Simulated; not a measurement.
Results of a calculation; reference values are marked as such.
Q: Isoelectronic series with 75 electrons, all held in the configuration [Xe] 4f14 5d5 6s2, which need not be the ground one along the series. Code: a radial shooting solver on a logarithmic mesh with Libxc functionals. Model: scalar-relativistic Kohn-Sham, LDA (Slater exchange, Perdew-Wang correlation), spin-polarised, spherical densities, finite nucleus; open shells are filled with parallel spins first (spin-orbit coupling, left out, can overturn this in heavy ions); Fermi nuclear charge, rms radius of each element as measured or else 0.836 A^(1/3) + 0.57 fm. Total energies (hartree) and orbital eigenvalues (hartree):

ion,E (hartree),6s down,5d up
Re,-16679.9392,-0.19002,-0.23887
Hg5+,-19599.5754,-2.24285,-3.00257
At10+,-22816.8304,-5.38178,-7.18711
Th15+,-26346.6135,-9.47234,-12.55992
Am20+,-30209.4386,-14.49686,-19.05323
Fm25+,-34430.9862,-20.47354,-26.63773
Ds35+,-44078.7426,-35.46012,-45.03356
Mc40+,-49596.3017,-44.61162,-55.83745

Estimate the row of Db30+.

A: E (hartree) -39040.9231; 6s down -27.44148; 5d up -35.29981.

Timing: 9 timed runs behind this needed 0.25 to 0.27 s of wall time each (median 0.26 s), on one thread (processor not recorded).
